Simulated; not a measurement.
Dispersion coefficients C6 (hartree bohr^6) between ground-configuration atoms and ions, from the Casimir-Polder integral (3/pi) of alpha_A(iw) alpha_B(iw). All-electron calculation, non-relativistic Kohn-Sham, LDA (Slater exchange, Perdew-Wang correlation), spin-polarised, spherical densities, point nucleus; open shells are filled with parallel spins first (spin-orbit coupling, left out, can overturn this in heavy ions). Program: a radial shooting solver on a logarithmic mesh with Libxc functionals. Response by self-consistent Sternheimer equations with the Hartree and adiabatic LDA kernel. For heavy and open-shell atoms this level of theory can miss by tens of per cent.

C6,S3+,Cr,Si,He+,Tl+,Th,Ba,Ca+
S3+,13.88,,,,,,,
Cr,74.80,561.7,,,,,,
Si,63.10,429.6,342.7,,,,,
He+,1.221,5.624,4.797,0.1251,,,,
Tl+,55.61,339.5,275.6,4.693,233.8,,,
Th,187.3,1492,1117,13.74,868.8,4017,,
Ba,194.0,1666,1214,13.80,926.8,4554,5252,
Ca+,64.90,514.3,385.6,4.795,300.8,1381,1562,475.3

Static polarisabilities (bohr^3): S3+ ([Ne] 3s2 3p1) 5.276, Cr ([Ar] 3d5 4s1) 68.31, Si ([Ne] 3s2 3p2) 41.85, He+ (1s1) 0.3266, Tl+ ([Hg]) 29.37, Th ([Rn] 6d2 7s2) 209.2, Ba ([Xe] 6s2) 270.4, Ca+ ([Ar] 4s1) 69.11. The combination rule 2 Ca Cb / ((alpha_b/alpha_a) Ca + (alpha_a/alpha_b) Cb) gives 1.206 for S3+-He+, against 1.221 from the integral.

Timing: 8 timed runs behind this needed 0.06 to 3 s of wall time each (median 0.98 s), on one thread (processor not recorded).
